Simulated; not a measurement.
A set of 12 reactions (hydrolysis), with CCSD(T)/CBS values in kJ/mol:

```tsv
reaction	ΔE
`[NH2][Mg][O][SiH3]` + H₂O → `[OH][Mg][O][SiH3]` + NH₃	-60.7
`CCOC(F)F` + H₂O → `CCOC(O)F` + H–F	2.2
`CB[SiH2]SC` + H₂O → `CBO` + `CS[SiH3]`	-158.2
`F[CH](F)[InH2]` + H₂O → `[OH][InH2]` + `FCF`	-91.4
`[CH3][AlH][CH]=N` + H₂O → `[CH3][AlH][OH]` + `C=N`	-150.2
`C[O][Ga]([NH2])[Cl]` + H₂O → `C[O][Ga]([OH])[Cl]` + NH₃	-9.6
`[SiH3]C[SiH2]Br` + H₂O → `OC[SiH2]Br` + SiH₄	121.4
`FCC[SiH2]Cl` + H₂O → `OCC[SiH2]Cl` + H–F	4.4
`CB[SiH]([SiH3])Cl` + H₂O → `CB[SiH](O)[SiH3]` + HCl	26.5
`COBCCl` + H₂O → `OBCCl` + CH₃OH	-2.3
`[SiH3][O][GeH2][SiH3]` + H₂O → `[OH][GeH2][SiH3]` + `O[SiH3]`	22.3
`NC[SiH](Cl)Cl` + H₂O → `O[SiH](Cl)Cl` + CH₃NH₂	-107.0
```

Gas-phase electronic energies from the program, PBE0-D4/def2-TZVP geometries. CCSD(T)/CBS is the MP2 limit (def2-TZVPP, def2-QZVPP) plus CCSD(T) − MP2 in def2-TZVPP, frozen cores. This one scheme is used for every species. Functionals use def2-TZVPP. B3LYP here is the variant with VWN-RPA as its local correlation; programs differ in this. def2 core potentials past Kr. For Br, Ga, Ge, In, Mg outer-core shells are correlated without core-valence functions, which leaves a few kJ/mol of doubt a bond. Scalar relativity is left out up to krypton. One conformer a species, not always the lowest.

Problem. Give the mean, mean absolute and largest difference (level minus CCSD(T)/CBS, kJ/mol) for: PBE-D4, r2SCAN-D4, PBE0-D4, B3LYP-D4, r2SCAN, PBE0, B3LYP, HF/def2-TZVPP, SCS-MP2/def2-TZVPP, HF/def2-QZVPP, SCS-MP2/def2-QZVPP, HF/CBS(def2), MP2/CBS(def2), CCSD/CBS(def2). (An estimate is asked.)

Solution. The program gave:
| level | mean | mean absolute | largest |
| --- | --- | --- | --- |
| PBE-D4 | 0.2 | 5.9 | -13.6 |
| r2SCAN-D4 | -3.3 | 5.3 | -8.5 |
| PBE0-D4 | 0.4 | 3.9 | 7.9 |
| B3LYP-D4 | -2.7 | 4.8 | -14.7 |
| r2SCAN | -4.0 | 6.1 | -9.6 |
| PBE0 | -1.6 | 4.0 | -10.7 |
| B3LYP | -6.3 | 8.9 | -20.4 |
| HF/def2-TZVPP | -8.4 | 12.1 | -28.0 |
| SCS-MP2/def2-TZVPP | -4.4 | 4.6 | -11.8 |
| HF/def2-QZVPP | -8.4 | 12.3 | -29.0 |
| SCS-MP2/def2-QZVPP | -3.2 | 3.4 | -8.8 |
| HF/CBS(def2) | -8.4 | 12.3 | -29.2 |
| MP2/CBS(def2) | -0.2 | 3.1 | 10.3 |
| CCSD/CBS(def2) | -0.6 | 1.2 | -3.6 |

The largest T1 diagnostic in the set is 0.017, for `[OH][InH2]` (customary mark 0.02).

CCSD(T)/CBS is a level of theory with its own doubt, and the functionals carry their triple-zeta basis error, so these figures describe this set and don't rank the functionals.

Wall-clock times of runs on species here (2 to 14 atoms): PBE-D4/def2-TZVPP single point (35 runs), 0.2 to 4.8 s each on 2 to 4 threads, plus one NVIDIA H100 GPU for one of the runs; r2SCAN-D4/def2-TZVPP single point (35 runs), 0.45 to 9.5 s each on 2 to 4 threads, plus one NVIDIA H100 GPU for one of the runs; MP2/def2-QZVPP single point (25 runs), 2.7 to 38 s each on 2 to 4 threads, plus one NVIDIA H100 GPU for 3 of the runs; CCSD(T)/def2-TZVPP single point (35 runs), 0.25 s to 13 min each on 2 to 4 threads, plus one NVIDIA H100 GPU for 4 of the runs. They ran on various AMD EPYC and Arm Neoverse processors (where recorded). Some hosts and some GPUs were shared, so the times are rough. The program was a development build.
